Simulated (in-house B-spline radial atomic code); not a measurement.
**RPA and G0W0 on SCAN: Fl IX (Fl8+)**

Configuration [Rn] 5f14 6d5 7s1, highest spin, mean-field start SCAN. Computed with a B-spline radial code for spherical atoms: all electrons, scalar-relativistic (spin-free one-electron X2C), finite nucleus, each spin shell either full or empty, empty states to l = 9 with an (l + 1/2)⁻⁴ tail; G0W0 by contour deformation at full frequency.

The configuration is carried over from the isoelectronic series.

Without the two-electron picture change, the correlation of inner shells comes somewhat too large for so heavy an element.

Command:
```bash
python run_gw.py task.json out
```
Settings (radii: box in bohr, nucleus in fm):
```
Z                        114
electrons                106
configuration            [Rn] 5f14 6d5 7s1
hamiltonian              x2c
method                   scan,scan
lmax                     9
rms_radius               6.10357
spin_polarised           True
box_radius               7.7
intervals                65
ion_configuration        [Rn] 5f14 6d5
```

Cost of the run: 29 s on 1 thread of Arm Neoverse N1, on a shared host.

Energies (hartree):

| term | value |
| --- | --- |
| mean-field total | -49346.60719 |
| Hartree-Fock functional on these orbitals | -49330.43625 |
| direct second order | -11.783 |
| second-order exchange | 2.8436 |
| SOSEX correction | 2.717 |

**Question.** What is the RPA correlation energy, and what remains with SOSEX?

**Answer.** RPA gives -10.524 hartree (-2.7 eV per electron); RPA + SOSEX gives -7.8071, and the second-order doubles -8.9394 hartree (no singles). SOSEX takes back 26 % of the RPA value.

Quasi-particle levels (eV):

```json
{"level": "7s up", "occupied": "yes", "mean field": "-106.75", "Σx - vxc": "-5.01", "Σc": "?", "QP weight": "?", "G0W0": "?"}
{"level": "6d up", "occupied": "yes", "mean field": "-121.32", "Σx - vxc": "-7.60", "Σc": "-0.59", "QP weight": "0.970", "G0W0": "-129.51"}
{"level": "6p down", "occupied": "yes", "mean field": "-184.70", "Σx - vxc": "-10.46", "Σc": "-0.68", "QP weight": "0.961", "G0W0": "-195.83"}
{"level": "6d down", "occupied": "no", "mean field": "-115.08", "Σx - vxc": "10.48", "Σc": "-3.53", "QP weight": "0.969", "G0W0": "-108.12"}
```

G0W0 = mean field + (Σx - vxc) + Σc, with Σc (partial-wave tail included) taken at the quasi-particle energy. Only the outer levels were computed. Levels of low weight are left out.

**Question.** Where does G0W0 put 7s up?

**Answer.** At -113.66 eV, with Σc = -1.90 eV and a quasi-particle weight of 0.978.

**Question.** What does it cost to remove one electron (to [Rn] 5f14 6d5) by differences of total energies, each species on its own start (correlation terms add to the Hartree-Fock functional)?

**Answer.** SCAN 112.59 eV, Hartree-Fock functional 111.35 eV, + RPA 113.44 eV, + RPA + SOSEX 112.87 eV, + second order 114.06 eV.
